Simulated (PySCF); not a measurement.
Isomers of CH8Si3. Gas-phase values, no solvent. One relaxed conformer stands for each flexible species; it need not be the lowest. Strings in code marks are SMILES.

The S1 excitation (TDA) from two functionals at the same geometries (PBE0-D3(BJ)/def2-TZVP), both in PySCF: PBE-D3(BJ)/def2-TZVP and PBE0-D3(BJ)/def2-TZVP. Excitations are Tamm–Dancoff values on a coarser integration grid. The basis has no diffuse functions, so Rydberg states are missing or too high.

| species | PBE-D3(BJ)/def2-TZVP (eV) | PBE0-D3(BJ)/def2-TZVP (eV) |
|---|---|---|
| `[SiH3][Si@@H]1C[SiH2]1` | 4.88 | 5.24 |
| `C=[Si]([SiH3])[SiH3]` | 4.48 | 4.87 |
| `C=[SiH][SiH2][SiH3]` (C–Si–Si–Si torsion 111°) | 4.66 | 5.00 |
| `[SiH3]/C=[SiH]\[SiH3]` | 4.57 | 4.76 |
| `C[SiH2][SiH]=[SiH2]` (C–Si–Si–Si torsion 105°) | 4.14 | 4.18 |
| `[SiH2]=[Si]([SiH3])C` | 3.81 | 3.94 |
| `C/[SiH]=[SiH]/[SiH3]` | 4.01 | 4.13 |
| `C/[SiH]=[SiH]\[SiH3]` | 4.01 | 4.11 |
| `[SiH3]C(=[SiH2])[SiH3]` | 4.72 | 4.95 |
| `[SiH2]=[SiH]C[SiH3]` (Si–Si–C–Si torsion 71°) | 4.00 | 4.12 |

Over these rows, drawn at random from the members with no instability flagged (it was tested for open shells, ions and some series alone), PBE minus PBE0-D3(BJ): mean -0.20 eV, from -0.39 eV to -0.04 eV.
